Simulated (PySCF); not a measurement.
Cost against size for one kind of job: GIAO PBE0/pcSseg-1 NMR shielding, non-relativistic, gas phase in PySCF; work: shieldings, charges and field gradients. Hardware: Arm Neoverse V1, one thread, on a shared host. Times come from a shared host and carry two figures at best.

| species (SMILES) | atoms | electrons | basis functions | SCF cycles | wall time |
| --- | --- | --- | --- | --- | --- |
| FPF | 4 | 34 | 63 | 11 | 2.0 s |
| NBCl | 6 | 32 | 73 | 12 | 2.8 s |
| O[SiH](O)P | 9 | 50 | 107 | 12 | 6.3 s |
| C#C/C=C/C | 11 | 36 | 115 | 14 | 7.3 s |
| C=C=C=CC | 11 | 36 | 115 | 14 | ? |
| CO[C@@H]([SiH3])C[SiH3] | 18 | 66 | 176 | 13 | ? |

Task: Estimate the withheld figures.

Result: `C=C=C=CC`: 6.3 s; `CO[C@@H]([SiH3])C[SiH3]`: 24 s.

Task: With all rows, how does the wall time grow with the number of basis functions N?

Result: A straight line through log(time) against log(N) has slope 2.3 between N = 63 and 176, and the rows scatter about it by a factor of about 1.1 (standard error of the fit). This is a fit to these rows, whose iteration counts differ, not the method's formal scaling.

Task: Which species took longest, and how many times the shortest run?

Result: `CO[C@@H]([SiH3])C[SiH3]`, at 24 s: about 12 times the shortest (2.0 s).
